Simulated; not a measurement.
Cl2CrO2, charge -1, doublet, geometry from GFN2-xTB (such geometries of metal compounds can be far from the true shape) (the multiplicity is a formal guess) (a gas-phase anion, which may not be bound at this level).

The program was given this input:
Input:
```yaml
crystal:
  periodic: [false, false, false]
  atoms:
    - {symbol: Cr, position_ang: [0.51488801, -0.08957386, 0.16574168]}
    - {symbol: O, position_ang: [1.49344484, -0.62031087, -0.92091094]}
    - {symbol: O, position_ang: [0.80823630, 0.21989280, 1.66181866]}
    - {symbol: Cl, position_ang: [-0.52366646, 1.64271278, -0.67333183]}
    - {symbol: Cl, position_ang: [-1.28637832, -1.32782353, 0.09068111]}
basis:
  gaussian:
    orbitals: def2-SVP
hamiltonian:
  xc: pbe
total_charge: -1
magnetization: {spin_polarized: true, initial_magnetization: 1}
accuracy: high
```

What is the computed <S^2> (unnamed code with PBE/def2-SVP)?

0.758

What is the computed number of basis functions (PBE/def2-SVP)?

95

What is the computed total energy (PBE/def2-SVP)?

-2114.273093 Ha

A gas-phase anion may not be bound at this level; its values then depend on the basis.

Roughly what does it cost on one core?

around 13 core-seconds (rough).
